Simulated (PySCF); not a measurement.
B(H)(Cl)2(MeCN) (C2H4BCl2N), SMILES C(C)#N.B(Cl)Cl (of its parts, which are bonded in the computed structure), neutral, multiplicity 1.

Coordinates come from a B3LYP-D3(BJ)/def2-SVP optimisation. The structure was generated by enumeration; whether it is a known compound was not checked.

Two levels are set side by side: TDA-PBE/def2-SVPD (PySCF) and TDA-PBE0/def2-SVPD (PySCF). Vertical, same geometry. The lowest singlet is HOMO→LUMO 100 % with PBE and HOMO→LUMO 99 % with the other functional; states are paired by order. Differences are taken from unrounded values.

```csv
quantity,TDA-PBE
lowest singlet excitation (eV),3.94
lowest triplet excitation (TDA) (eV),3.86
```

These are the TDA-PBE values. What does TDA-PBE0 give? (Estimate from the structure and the level; the computed values follow.)


```tsv
quantity	TDA-PBE0	TDA-PBE minus TDA-PBE0
lowest singlet excitation (eV)	5.09	-1.15
lowest triplet excitation (TDA) (eV)	4.98	-1.12
```

A lower first singlet is the usual sign of a functional without exact exchange. Differences between two approximate levels are no errors against the true value.

Rough cost on one machine, each run with all the roots and properties that it gave: TDA-PBE0 against TDA-PBE about 2 times.
